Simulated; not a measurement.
Values are calculated unless marked as measured or tabulated.
Task: All-electron atom: At54+ in [Ar] 3d10 4s2 4p1. Code: a radial shooting solver on a logarithmic mesh with Libxc functionals. Model: Dirac Kohn-Sham, PBE, spin-unpolarised, spherical densities, point nucleus; open shells are shared between the two j in proportion to 2j + 1. Some entries of the table are withheld. Estimate them.

orbital,occ.,eigenvalue (hartree),<1/r> (bohr^-1)
1s1/2,2,(1),107.4
2s1/2,2,-748.7868,26.78
2p1/2,2,-724.7488,(2)
2p3/2,4,-628.7565,(3)
3s1/2,2,-261.3119,9.991
3p1/2,2,-250.7687,9.889
3p3/2,4,-228.1863,8.362
3d3/2,4,(4),8.241
3d5/2,6,(5),7.910
4s1/2,2,-128.1735,4.871
4p1/2,0.333333,-123.5765,(6)
4p3/2,0.666667,-115.7961,(7)
4d3/2,0,(8),4.155
4d5/2,0,(9),4.039
5s1/2,0,-76.12522,2.882

Result: 
(1) 1s1/2 eigenvalue (hartree): -3632.417
(2) 2p1/2 <1/r> (bohr^-1): 26.69
(3) 2p3/2 <1/r> (bohr^-1): 20.85
(4) 3d3/2 eigenvalue (hartree): -211.6391
(5) 3d5/2 eigenvalue (hartree): -206.8113
(6) 4p1/2 <1/r> (bohr^-1): 4.797
(7) 4p3/2 <1/r> (bohr^-1): 4.264
(8) 4d3/2 eigenvalue (hartree): -108.8209
(9) 4d5/2 eigenvalue (hartree): -107.1414

Run time: the calculation behind this took 0.15 s of wall time on one thread (processor not recorded).
